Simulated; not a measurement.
The numbers below are computed, except where a source is named.
All-electron atom: Ts I in [Rn] 5f14 6d8 7s2 7p5 7d2 (a chosen configuration; the ground configuration is not known). Level of theory: Dirac Kohn-Sham, LDA (Slater exchange, Perdew-Wang correlation), spin-unpolarised, spherical densities, finite nucleus; open shells fill j = l - 1/2 first; Fermi nuclear charge, rms radius 6.13 fm (estimated from 0.836 A^(1/3) + 0.57 fm) (a radial shooting solver on a logarithmic mesh with Libxc functionals).

Normalised radial functions P(r) = r R(r) (large component), r in bohr:

r           6p3/2    7p3/2    7d5/2
0.001416   0.0076   0.0028   0.0000
0.001688   0.0102   0.0038   0.0000
0.001997   0.0136   0.0050   0.0000
0.002362   0.0180   0.0066   0.0000
0.002794   0.0238   0.0088   0.0001
0.003332   0.0317   0.0117   0.0001
0.003941   0.0413   0.0152   0.0002
0.004662   0.0535   0.0197   0.0003
0.00556    0.0695   0.0256   0.0005
0.006577   0.0883   0.0325   0.0008
0.00778    0.1108   0.0408   0.0012
0.009277   0.1382   0.0508   0.0019
0.01097    0.1673   0.0616   0.0029
0.01298    0.1978   0.0728   0.0044
0.01548    0.2284   0.0840   0.0066
0.01831    0.2518   0.0926   0.0097
0.02166    0.2635   0.0969   0.0138
0.02583    0.2555   0.0939   0.0194
0.03056    0.2204   0.0810   0.0262
0.03614    0.1527   0.0560   0.0341
0.0431     0.0457   0.0165   0.0428
0.05099   -0.0823  -0.0306   0.0500
0.06031   -0.2145  -0.0792   0.0541
0.07192   -0.3212  -0.1182   0.0522
0.08508   -0.3508  -0.1287   0.0416
0.1006    -0.2766  -0.1009   0.0213
0.119     -0.0940  -0.0332  -0.0075
0.142      0.1682   0.0634  -0.0406
0.1679     0.3925   0.1452  -0.0652
0.1986     0.4789   0.1749  -0.0718
0.2369     0.3391   0.1202  -0.0512
0.2802     0.0045  -0.0056  -0.0066
0.3315    -0.3923  -0.1507   0.0487
0.3953    -0.6572  -0.2398   0.0937
0.4676    -0.6001  -0.2030   0.1014
0.5531    -0.2212  -0.0456   0.0649
0.6595     0.3652   0.1757  -0.0109
0.7802     0.8755   0.3351  -0.0930
0.9229     1.1558   0.3586  -0.1540
1.101      1.1448   0.2106  -0.1698
1.302      0.9180  -0.0510  -0.1303
1.54       0.6129  -0.3436  -0.0448
1.836      0.3312  -0.5889   0.0742
2.172      0.1521  -0.7073   0.1936
2.57       0.0571  -0.7023   0.2993
3.064      0.0161  -0.5948   0.3815
3.625      0.0037  -0.4433   0.4264
4.288      0.0006  -0.2903   0.4384
5.072      0.0001  -0.1662   0.4212
6.048      0.0000  -0.0792   0.3774
7.155      0.0000  -0.0329   0.3175
8.464      0.0000  -0.0113   0.2474
10.09      0.0000  -0.0029   0.1729
11.94      0.0000  -0.0006   0.1101
14.12      0.0000  -0.0001   0.0621
16.84      0.0000  0.0000   0.0295
19.92      0.0000  0.0000   0.0124

6p3/2: eigenvalue -103.07 eV, 4 radial nodes at r = 0.0459, 0.127, 0.281, 0.593 bohr, <r> = 1.07 bohr, 90 % of the charge inside 1.51 bohr. 7p3/2: eigenvalue -10.604 eV, 5 radial nodes at r = 0.0458, 0.127, 0.278, 0.574, 1.26 bohr, <r> = 2.69 bohr, 90 % of the charge inside 3.91 bohr. 7d5/2 (empty): eigenvalue -0.999 eV, 4 radial nodes at r = 0.114, 0.286, 0.645, 1.65 bohr, <r> = 5.69 bohr, 90 % of the charge inside 9.04 bohr.

Cost: the run behind this took 0.29 s on one thread of Arm Neoverse N1. The host was shared, so the time is rough.
